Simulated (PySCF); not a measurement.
PySCF job for CH5FO2Si2, SMILES O=C(O)[Si@@H](F)[SiH3], M06-2X/def2-TZVP. Geometry: ωB97X-D3(BJ)/def2-SVP. The structure was generated by enumeration; whether it is a known compound was not checked. One conformer was computed; it need not be the lowest.

```python
import numpy as np
from pyscf import gto, scf, dft, lo
from pyscf.data import radii
from pyscf.prop.polarizability import rks as pol

mol = gto.M(
    atom='''
    O     1.41784112    1.53760478    0.30069294
    C     1.31168222    0.44937171   -0.21644869
    O     2.36273624   -0.31984592   -0.52641670
    Si   -0.44109547   -0.20608622   -0.62751176
    F    -0.41791049   -1.81823482   -0.87676744
    Si   -1.74533202    0.34337695    1.22098472
    H     3.16265227    0.16681952   -0.25630002
    H    -0.85789704    0.45315968   -1.89397220
    H    -3.09089170   -0.28982683    1.10691950
    H    -1.89192369    1.82429367    1.27830759
    H    -1.06547246   -0.15070384    2.45181293
    ''',
    basis='def2-TZVP',
    charge=0,
    spin=0,
    max_memory=1600,
    verbose=4,
)
mf = dft.RKS(mol, xc='m06-2x').density_fit(auxbasis='def2-universal-jkfit')
mf.grids.level = 4
mf.conv_tol = 1e-10
mf.max_cycle = 100
mf.kernel()
mf.analyze()

dm = mf.make_rdm1()
dma, dmb = (dm[0], dm[1]) if dm.ndim == 3 else (dm / 2, dm / 2)
S, Zs, sl = mol.intor('int1e_ovlp'), mol.atom_charges(), mol.aoslice_by_atom()[:, 2:]
def atom_sum(d, blocks=sl):
    return np.array([d[p0:p1].sum() for p0, p1 in blocks])
pop = {'Mulliken': (atom_sum(np.diag(dma @ S)), atom_sum(np.diag(dmb @ S)))}
for name, c in (('lowdin', lo.orth_ao(mol, 'lowdin', pre_orth_ao=None)), ('meta_lowdin', lo.orth_ao(mol, 'meta_lowdin'))):
    c = S @ c
    pop[name] = (atom_sum(np.diag(c.T @ dma @ c)), atom_sum(np.diag(c.T @ dmb @ c)))
orbo = mf.mo_coeff[:, mf.mo_occ > 0]
c = S @ lo.vec_lowdin(lo.iao.iao(mol, orbo), S)
ref = lo.iao.reference_mol(mol).aoslice_by_atom()[:, 2:]
pop['IAO'] = (atom_sum(np.diag(c.T @ dma @ c), ref), atom_sum(np.diag(c.T @ dmb @ c), ref))
for name, (a, b) in pop.items():
    print(name, 'charges', (Zs - a - b).round(4), 'spin', (a - b).round(4))
PS, RS = (dma + dmb) @ S, (dma - dmb) @ S
mayer = np.array([[(PS[a:b, c:d] * PS[c:d, a:b].T + RS[a:b, c:d] * RS[c:d, a:b].T).sum() for c, d in sl] for a, b in sl])
c = S @ lo.orth_ao(mol, 'lowdin', pre_orth_ao=None)
wa, wb = c.T @ dma @ c, c.T @ dmb @ c
wiberg = np.array([[2 * (wa[a:b, e:f]**2 + wb[a:b, e:f]**2).sum() for e, f in sl] for a, b in sl])
for i in range(mol.natm):
    for j in range(i):
        if max(mayer[i, j], wiberg[i, j]) > 0.1:
            print(f'bond order {mol.atom_symbol(j)}{j + 1}-{mol.atom_symbol(i)}{i + 1}: Mayer {mayer[i, j]:.3f}, Wiberg (Lowdin) {wiberg[i, j]:.3f}')
# multipoles about the centre of nuclear charge
Zn = np.array([gto.charge(mol.atom_pure_symbol(i)) for i in range(mol.natm)])
O = Zn @ mol.atom_coords() / Zn.sum()
R = mol.atom_coords() - O
with mol.with_common_orig(O):
    r, rr = mol.intor('int1e_r'), mol.intor('int1e_rr').reshape(3, 3, mol.nao, mol.nao)
dip = (Zs @ R - np.einsum('xij,ij->x', r, dma + dmb)) * 2.541746473
q2 = np.einsum('a,ax,ay->xy', Zs, R, R) - np.einsum('xyij,ij->xy', rr, dma + dmb)
quad = (1.5 * q2 - 0.5 * np.trace(q2) * np.eye(3)) * 1.3450342
print('dipole / D', dip.round(4), 'traceless quadrupole (Buckingham) / D A', quad.round(4))
# charges fitted to the electrostatic potential on shells of 1.4 to 2.0 van der Waals radii
rv = radii.VDW[Zn]
leb = dft.LebedevGrid.MakeAngularGrid(50)[:, :3]
pts = np.vstack([p for s in (1.4, 1.6, 1.8, 2.0) for i in range(mol.natm) for p in [mol.atom_coord(i) + s * rv[i] * leb]
                 for p in [p[(np.linalg.norm(p[:, None] - mol.atom_coords(), axis=2) >= s * rv - 1e-6).all(1)]]])
A = 1 / np.linalg.norm(pts[:, None] - mol.atom_coords(), axis=2)
V = A @ Zs - np.hstack([np.einsum('gij,ij->g', mol.intor('int1e_grids', grids=p), dma + dmb) for p in np.array_split(pts, 40)])
n = mol.natm
esp = np.linalg.solve(np.block([[A.T @ A, np.ones((n, 1))], [np.ones((1, n)), np.zeros((1, 1))]]), np.r_[A.T @ V, mol.charge])[:n]
print('ESP charges', esp.round(4))
p = pol.Polarizability(mf)
p.max_cycle_cphf = 60
try:
    alpha = p.polarizability()
except RuntimeError as err:
    print('polarisability failed:', err)
```

It prints:

```
[...]
MO #182 energy= 5.17532076560596   occ= 0
MO #183 energy= 5.19286048191386   occ= 0
MO #184 energy= 5.29579762551833   occ= 0
MO #185 energy= 5.35563177285768   occ= 0
MO #186 energy= 5.47012428775117   occ= 0
MO #187 energy= 5.51855056168199   occ= 0
MO #188 energy= 5.68990218775045   occ= 0
MO #189 energy= 5.80309652368362   occ= 0
MO #190 energy= 5.84746052257492   occ= 0
MO #191 energy= 6.07572566544214   occ= 0
MO #192 energy= 6.12302276973648   occ= 0
MO #193 energy= 6.24834274458758   occ= 0
MO #194 energy= 6.26556311545503   occ= 0
MO #195 energy= 6.27068034277732   occ= 0
MO #196 energy= 6.2921873709217    occ= 0
MO #197 energy= 6.30300591488774   occ= 0
MO #198 energy= 6.31350141353266   occ= 0
MO #199 energy= 6.37999027242186   occ= 0
MO #200 energy= 6.40186179202382   occ= 0
MO #201 energy= 6.45548964651163   occ= 0
MO #202 energy= 6.47570642029542   occ= 0
MO #203 energy= 6.5335561765069    occ= 0
MO #204 energy= 6.67368557094217   occ= 0
MO #205 energy= 6.67898772748618   occ= 0
MO #206 energy= 6.79072400947958   occ= 0
MO #207 energy= 6.83776282858467   occ= 0
MO #208 energy= 6.91459282127679   occ= 0
MO #209 energy= 6.91483788060277   occ= 0
MO #210 energy= 6.92504041422304   occ= 0
MO #211 energy= 6.93269752190943   occ= 0
MO #212 energy= 6.95685530517952   occ= 0
MO #213 energy= 6.97298748609634   occ= 0
MO #214 energy= 7.03802748015897   occ= 0
MO #215 energy= 7.04401176447096   occ= 0
MO #216 energy= 7.18867013556532   occ= 0
MO #217 energy= 7.25358627210789   occ= 0
MO #218 energy= 8.33534174439552   occ= 0
MO #219 energy= 8.35242489579563   occ= 0
MO #220 energy= 8.5713380719205    occ= 0
MO #221 energy= 8.59141192670734   occ= 0
MO #222 energy= 8.73949202934352   occ= 0
MO #223 energy= 10.6924587480039   occ= 0
MO #224 energy= 11.3259843934026   occ= 0
MO #225 energy= 23.0962669360579   occ= 0
MO #226 energy= 43.8562203682772   occ= 0
MO #227 energy= 43.9677618412781   occ= 0
MO #228 energy= 57.1173283834498   occ= 0
 ** Mulliken pop on meta-lowdin orthogonal AOs  **
 ** Mulliken pop  **
pop of  0 O 1s            1.99998
pop of  0 O 2s            1.68338
pop of  0 O 3s            0.00929
pop of  0 O 4s            0.00051
pop of  0 O 5s            0.00007
pop of  0 O 2px           1.82217
pop of  0 O 2py           1.48170
pop of  0 O 2pz           1.43390
pop of  0 O 3px           0.00719
pop of  0 O 3py           0.00176
pop of  0 O 3pz           0.00162
pop of  0 O 4px           0.00062
pop of  0 O 4py           0.00012
pop of  0 O 4pz           0.00026
pop of  0 O 3dxy          0.00241
pop of  0 O 3dyz          0.00571
pop of  0 O 3dz^2         0.00219
pop of  0 O 3dxz          0.00061
pop of  0 O 3dx2-y2       0.00515
pop of  0 O 4dxy          0.00014
pop of  0 O 4dyz          0.00029
pop of  0 O 4dz^2         0.00009
pop of  0 O 4dxz          0.00005
pop of  0 O 4dx2-y2       0.00025
pop of  0 O 4f-3          0.00031
pop of  0 O 4f-2          0.00008
pop of  0 O 4f-1          0.00013
pop of  0 O 4f+0          0.00014
pop of  0 O 4f+1          0.00001
pop of  0 O 4f+2          0.00037
pop of  0 O 4f+3          0.00015
pop of  1 C 1s            1.99995
pop of  1 C 2s            0.98927
pop of  1 C 3s            0.00876
pop of  1 C 4s            0.00194
pop of  1 C 5s            0.00040
pop of  1 C 2px           1.00313
pop of  1 C 2py           0.84052
pop of  1 C 2pz           0.78215
pop of  1 C 3px           0.00496
pop of  1 C 3py           0.01417
pop of  1 C 3pz           0.00479
pop of  1 C 4px           0.00175
pop of  1 C 4py           0.00159
pop of  1 C 4pz           0.00096
pop of  1 C 3dxy          0.00729
pop of  1 C 3dyz          0.00389
pop of  1 C 3dz^2         0.00381
pop of  1 C 3dxz          0.00362
pop of  1 C 3dx2-y2       0.00410
pop of  1 C 4dxy          0.00062
pop of  1 C 4dyz          0.00029
pop of  1 C 4dz^2         0.00012
pop of  1 C 4dxz          0.00030
pop of  1 C 4dx2-y2       0.00059
pop of  1 C 4f-3          0.00075
pop of  1 C 4f-2          0.00047
pop of  1 C 4f-1          0.00052
pop of  1 C 4f+0          0.00066
pop of  1 C 4f+1          0.00038
pop of  1 C 4f+2          0.00062
pop of  1 C 4f+3          0.00030
pop of  2 O 1s            1.99998
pop of  2 O 2s            1.62287
pop of  2 O 3s            0.00487
pop of  2 O 4s            0.00127
pop of  2 O 5s            0.00009
pop of  2 O 2px           1.31202
pop of  2 O 2py           1.71061
pop of  2 O 2pz           1.77917
pop of  2 O 3px           0.00629
pop of  2 O 3py           0.00375
pop of  2 O 3pz           0.00342
pop of  2 O 4px           0.00035
pop of  2 O 4py           0.00094
pop of  2 O 4pz           0.00063
pop of  2 O 3dxy          0.00434
pop of  2 O 3dyz          0.00332
pop of  2 O 3dz^2         0.00260
pop of  2 O 3dxz          0.00107
pop of  2 O 3dx2-y2       0.00130
pop of  2 O 4dxy          0.00012
pop of  2 O 4dyz          0.00023
pop of  2 O 4dz^2         0.00018
pop of  2 O 4dxz          0.00006
pop of  2 O 4dx2-y2       0.00015
pop of  2 O 4f-3          0.00052
pop of  2 O 4f-2          0.00007
pop of  2 O 4f-1          0.00012
pop of  2 O 4f+0          0.00027
pop of  2 O 4f+1          0.00014
pop of  2 O 4f+2          0.00009
pop of  2 O 4f+3          0.00005
pop of  3 Si 1s           1.99999
pop of  3 Si 2s           1.99968
pop of  3 Si 3s           1.02827
pop of  3 Si 4s           0.00541
pop of  3 Si 5s           0.00036
pop of  3 Si 2px          1.99993
pop of  3 Si 2py          1.99993
pop of  3 Si 2pz          1.99994
pop of  3 Si 3px          0.74959
pop of  3 Si 3py          0.40111
pop of  3 Si 3pz          0.87849
pop of  3 Si 4px          0.01013
pop of  3 Si 4py          0.01241
pop of  3 Si 4pz          0.01168
pop of  3 Si 5px          0.00083
pop of  3 Si 5py          0.00199
pop of  3 Si 5pz          0.00029
pop of  3 Si 6px          0.00004
pop of  3 Si 6py          0.00009
pop of  3 Si 6pz          0.00002
pop of  3 Si 3dxy         0.01168
pop of  3 Si 3dyz         0.01445
pop of  3 Si 3dz^2        0.00657
pop of  3 Si 3dxz         0.00728
pop of  3 Si 3dx2-y2      0.00978
pop of  3 Si 4dxy         0.00220
pop of  3 Si 4dyz         0.00277
pop of  3 Si 4dz^2        0.00267
pop of  3 Si 4dxz         0.00117
pop of  3 Si 4dx2-y2      0.00371
pop of  3 Si 4f-3         0.00094
pop of  3 Si 4f-2         0.00046
pop of  3 Si 4f-1         0.00073
pop of  3 Si 4f+0         0.00048
pop of  3 Si 4f+1         0.00082
pop of  3 Si 4f+2         0.00112
pop of  3 Si 4f+3         0.00141
pop of  4 F 1s            1.99999
pop of  4 F 2s            1.84347
pop of  4 F 3s            0.00166
pop of  4 F 4s            0.00040
pop of  4 F 5s            0.00004
pop of  4 F 2px           1.93276
pop of  4 F 2py           1.78248
pop of  4 F 2pz           1.93554
pop of  4 F 3px           0.00322
pop of  4 F 3py           0.00054
pop of  4 F 3pz           0.00395
pop of  4 F 4px           0.00040
pop of  4 F 4py           0.00145
pop of  4 F 4pz           0.00040
pop of  4 F 3dxy          0.00185
pop of  4 F 3dyz          0.00198
pop of  4 F 3dz^2         0.00110
pop of  4 F 3dxz          0.00005
pop of  4 F 3dx2-y2       0.00314
pop of  4 F 4dxy          0.00027
pop of  4 F 4dyz          0.00030
pop of  4 F 4dz^2         0.00019
pop of  4 F 4dxz          0.00001
pop of  4 F 4dx2-y2       0.00052
pop of  4 F 4f-3          0.00010
pop of  4 F 4f-2          0.00000
pop of  4 F 4f-1          0.00006
pop of  4 F 4f+0          0.00003
pop of  4 F 4f+1          0.00000
pop of  4 F 4f+2          0.00005
pop of  4 F 4f+3          0.00006
pop of  5 Si 1s           1.99999
pop of  5 Si 2s           1.99969
pop of  5 Si 3s           1.10529
pop of  5 Si 4s           0.00303
pop of  5 Si 5s           0.00025
pop of  5 Si 2px          1.99993
pop of  5 Si 2py          1.99994
pop of  5 Si 2pz          1.99993
pop of  5 Si 3px          0.86108
pop of  5 Si 3py          0.85978
pop of  5 Si 3pz          0.87497
pop of  5 Si 4px          0.00908
pop of  5 Si 4py          0.00986
pop of  5 Si 4pz          0.00939
pop of  5 Si 5px          0.00033
pop of  5 Si 5py          0.00021
pop of  5 Si 5pz          0.00023
pop of  5 Si 6px          0.00002
pop of  5 Si 6py          0.00002
pop of  5 Si 6pz          0.00001
pop of  5 Si 3dxy         0.00550
pop of  5 Si 3dyz         0.00334
pop of  5 Si 3dz^2        0.00608
pop of  5 Si 3dxz         0.00986
pop of  5 Si 3dx2-y2      0.00757
pop of  5 Si 4dxy         0.00096
pop of  5 Si 4dyz         0.00072
pop of  5 Si 4dz^2        0.00205
pop of  5 Si 4dxz         0.00094
pop of  5 Si 4dx2-y2      0.00176
pop of  5 Si 4f-3         0.00086
pop of  5 Si 4f-2         0.00013
pop of  5 Si 4f-1         0.00049
pop of  5 Si 4f+0         0.00012
pop of  5 Si 4f+1         0.00132
pop of  5 Si 4f+2         0.00024
pop of  5 Si 4f+3         0.00009
pop of  6 H 1s            0.62698
pop of  6 H 2s            0.01009
pop of  6 H 3s            0.00620
pop of  6 H 2px           0.00082
pop of  6 H 2py           0.00088
pop of  6 H 2pz           0.00123
pop of  7 H 1s            1.07875
pop of  7 H 2s            0.00424
pop of  7 H 3s            0.00071
pop of  7 H 2px           0.00041
pop of  7 H 2py           0.00089
pop of  7 H 2pz           0.00357
pop of  8 H 1s            1.06400
pop of  8 H 2s            0.00330
pop of  8 H 3s            0.00051
pop of  8 H 2px           0.00328
pop of  8 H 2py           0.00074
pop of  8 H 2pz           0.00005
pop of  9 H 1s            1.05407
pop of  9 H 2s            0.00353
pop of  9 H 3s            0.00052
pop of  9 H 2px           0.00009
pop of  9 H 2py           0.00402
pop of  9 H 2pz           0.00005
pop of  10 H 1s           1.05951
pop of  10 H 2s           0.00341
pop of  10 H 3s           0.00046
pop of  10 H 2px          0.00082
pop of  10 H 2py          0.00045
pop of  10 H 2pz          0.00276
 [note: PySCF takes these on meta-Lowdin orbitals]
 ** Mulliken atomic charges  **
charge of    0O =     -0.46066
charge of    1C =      0.31736
charge of    2O =     -0.46089
charge of    3Si =      0.83161
charge of    4F =     -0.51602
charge of    5Si =      0.22496
charge of    6H =      0.35379
charge of    7H =     -0.08857
charge of    8H =     -0.07187
charge of    9H =     -0.06229
charge of   10H =     -0.06742
Dipole moment(X, Y, Z, Debye):  0.00347,  0.26096, -0.01525
Mulliken charges [-0.3208  0.1906 -0.3836  0.5135 -0.3396  0.0208  0.3244 -0.0066 -0.0071
  0.0071  0.0013] spin [0. 0. 0. 0. 0. 0. 0. 0. 0. 0. 0.]
lowdin charges [ 0.0921 -0.6002  0.0922  0.1787 -0.0237  0.1551  0.1969 -0.0195 -0.028
 -0.0201 -0.0234] spin [0. 0. 0. 0. 0. 0. 0. 0. 0. 0. 0.]
meta_lowdin charges [-0.4607  0.3174 -0.4609  0.8316 -0.516   0.225   0.3538 -0.0886 -0.0719
 -0.0623 -0.0674] spin [0. 0. 0. 0. 0. 0. 0. 0. 0. 0. 0.]
IAO charges [-0.4706  0.2887 -0.485   0.9494 -0.5506  0.3136  0.3713 -0.1235 -0.1026
 -0.0933 -0.0975] spin [0. 0. 0. 0. 0. 0. 0. 0. 0. 0. 0.]
bond order O1-C2: Mayer 1.936, Wiberg (Lowdin) 2.694
bond order O1-O3: Mayer 0.039, Wiberg (Lowdin) 0.189
bond order C2-O3: Mayer 1.172, Wiberg (Lowdin) 1.851
bond order O1-Si4: Mayer 0.056, Wiberg (Lowdin) 0.194
bond order C2-Si4: Mayer 0.858, Wiberg (Lowdin) 0.996
bond order O3-Si4: Mayer 0.006, Wiberg (Lowdin) 0.111
bond order Si4-F5: Mayer 1.040, Wiberg (Lowdin) 1.667
bond order Si4-Si6: Mayer 0.950, Wiberg (Lowdin) 1.096
bond order C2-H7: Mayer 0.027, Wiberg (Lowdin) 0.127
bond order O3-H7: Mayer 0.850, Wiberg (Lowdin) 0.955
bond order Si4-H8: Mayer 0.942, Wiberg (Lowdin) 0.906
bond order Si6-H9: Mayer 0.955, Wiberg (Lowdin) 0.958
bond order Si6-H10: Mayer 0.949, Wiberg (Lowdin) 0.955
bond order Si6-H11: Mayer 0.951, Wiberg (Lowdin) 0.956
dipole / D [ 0.0035  0.261  -0.0153] traceless quadrupole (Buckingham) / D A [[ 11.0732  -1.9429  -0.6891]
 [ -1.9429 -11.6189  -4.7414]
 [ -0.6891  -4.7414   0.5457]]
ESP charges [-0.4977  0.4836 -0.5487  0.4534 -0.2691  0.0451  0.4387 -0.0651 -0.0163
 -0.018  -0.0057]
Isotropic polarizability 70.9578406624
Polarizability anisotropy 14.9528003944
```

The run converged. The polarizabilities are in bohr³. The anisotropy that PySCF prints is formed from the diagonal elements of the tensor alone, so it depends on the molecule's orientation; the off-diagonal elements are not small here (xz −6.59, yz 4.97 bohr³), and the rotation-invariant anisotropy is larger.
